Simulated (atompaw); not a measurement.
# sulfur (S) PAW (atompaw): all-electron and pseudo phase curves

- Element: S
- Generator: atompaw 4.2.0.5
- Type: PAW
- Functional: PBE
- Relativity: non-relativistic
- Frozen core: [Ne]
- Valence charge: 6
- Reference configuration: 3s2 3p4
- Partial waves: 3s (bound): rc 1.25 bohr; 3s channel at 0.65 Ry: rc 1.70 bohr; 3p (bound): rc 1.70 bohr; 3p channel at 4.1 Ry: rc 1.70 bohr; 3d channel at 0.05 Ry: rc 1.45 bohr
- Local potential: bessel scheme, radius 1.35 bohr
- Core correction: smooth core density matched at 0.95 bohr
- Augmentation charge: besselshape compensation charge, radius 1.40 bohr; PAW radius 1.70 bohr; waves and projectors: custom rrkj vanderbiltortho

The phase is arctan(r·u′/u) with u = r·R(r), unwrapped; energies in Ry, scanned from -3 to 5 Ry. A pole is an energy at which the radial function vanishes at the test radius. The pseudo phase is shifted by a multiple of π to meet the all-electron one at the reference energy, and phase errors are pseudo minus all-electron; the curves can meet again beyond the range given. Levels narrower than the energy grid can be missing from the lists of poles.

Question: For each channel, where are the poles, and over which energies does the pseudopotential scatter like the atom?

Answer:

```json
{"channel": "s", "radius (bohr)": "1.71", "reference energy (Ry)": "-1.26", "poles, all-electron": "2.14", "poles, pseudo": "2.14", "unbroken range about the reference energy with phases within 0.05 rad": "the whole range", "phase error 1 Ry above the reference energy (rad)": "-0.000"}
{"channel": "p", "radius (bohr)": "1.71", "reference energy (Ry)": "-0.52", "poles, all-electron": "3.29", "poles, pseudo": "3.29", "unbroken range about the reference energy with phases within 0.05 rad": "the whole range", "phase error 1 Ry above the reference energy (rad)": "-0.000"}
{"channel": "d", "radius (bohr)": "1.71", "reference energy (Ry)": "0.05", "poles, all-electron": "4.18", "poles, pseudo": "4.33", "unbroken range about the reference energy with phases within 0.05 rad": "the whole range", "phase error 1 Ry above the reference energy (rad)": "+0.004"}
```

Phases in the p channel:

```tsv
E (Ry)	all-electron	pseudo
-3.00	1.110	1.109
-2.52	1.037	1.036
-2.04	0.928	0.927
-1.56	0.750	0.750
-1.08	0.439	0.439
-0.60	-0.074	-0.075
-0.12	-0.632	-0.633
0.36	-1.001	-1.001
0.84	-1.210	-1.210
1.32	-1.337	-1.337
1.80	-1.421	-1.421
2.28	-1.482	-1.482
2.76	-1.529	-1.529
3.24	-1.567	-1.567
3.72	-1.600	-1.600
4.20	-1.629	-1.629
4.68	-1.657	-1.657
```

The atompaw run behind this needed 0.6 s on one thread (processor not recorded).
